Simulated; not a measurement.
`OC(Cl)O[SiH3]`. Charge 0, multiplicity 1.

```xyz
10

O    -0.640    0.106    1.605
C    -0.086   -0.847    0.793
Cl   -0.890   -2.444    1.022
O    -0.176   -0.544   -0.542
Si    0.467    0.845   -1.196
H    -1.579    0.180    1.394
H     0.946   -0.983    1.121
H    -0.391    2.020   -0.910
H     0.525    0.595   -2.652
H     1.824    1.073   -0.634
```

(1) Give the diagnostics of a CCSD(T)/def2-TZVPP run (frozen core). (Estimate.)

Answers

(1) The program gave: T1 = 0.0115, largest single amplitude 0.017, largest double 0.017, (T) share of the correlation energy 3.7 %, 9 CCSD cycles. The RHF solution is stable towards an unrestricted one. T1 lies under the customary mark of 0.02 for closed shells.
